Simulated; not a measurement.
The arsenic ion As2+, 31 electrons, occupied as [Ar] 3d9.5 4s2 4p1 5p0.5 (fractional occupations, a model configuration). Method: scalar-relativistic Kohn-Sham, XLYP, spin-polarised, spherical densities, point nucleus; open shells are filled with parallel spins first; computed with a radial shooting solver on a logarithmic mesh with Libxc functionals.

Normalised radial functions P(r) = r R(r), r in bohr:

r	3d down	4s down
0.005703	0.0001	0.0794
0.007607	0.0002	0.0981
0.01023	0.0005	0.1188
0.01375	0.0012	0.1384
0.01834	0.0028	0.1523
0.02466	0.0062	0.1541
0.03289	0.0135	0.1345
0.04421	0.0290	0.0827
0.05944	0.0603	-0.0061
0.07928	0.1177	-0.1186
0.1066	0.2211	-0.2262
0.1422	0.3811	-0.2637
0.1911	0.6107	-0.1703
0.257	0.8789	0.0628
0.3428	1.1087	0.3211
0.4608	1.2186	0.4251
0.6146	1.1413	0.2318
0.8264	0.8977	-0.2132
1.111	0.5819	-0.6641
1.482	0.3058	-0.8593
1.992	0.1177	-0.7276
2.657	0.0319	-0.4234
3.573	0.0050	-0.1584
4.803	0.0004	-0.0330
6.406	0.0000	-0.0035
8.613	0.0000	-0.0001
11.49	0.0000	0.0000
15.44	0.0000	0.0000

3d down: eigenvalue -70.363 eV, 0 radial nodes, <r> = 0.661 bohr, 90 % of the charge inside 1.10 bohr. 4s down: eigenvalue -36.948 eV, 3 radial nodes at r = 0.0584, 0.240, 0.726 bohr, <r> = 1.75 bohr, 90 % of the charge inside 2.58 bohr.

Timing: the calculation behind this took 0.29 s (wall time) on one thread (processor not recorded).
